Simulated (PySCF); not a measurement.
Cartesian coordinates (Å):
SMILES: B[S+]
```xyz
4

B     -0.2040     0.0068    -0.3886
S      1.6302    -0.0541     0.0079
H     -0.7012     1.0858    -0.3910
H     -0.7251    -1.0385    -0.6064
```
Charge +1, spin multiplicity 3.

### Question
Estimate the highest occupied spin orbital and total energy that B3LYP-D3(BJ)/def2-TZVP run with PySCF 2.14.0 returns for this input.

### Answer

```yaml
highest_occupied_spin_orbital: -15.99 eV
total_energy: -423.8706 Ha
```
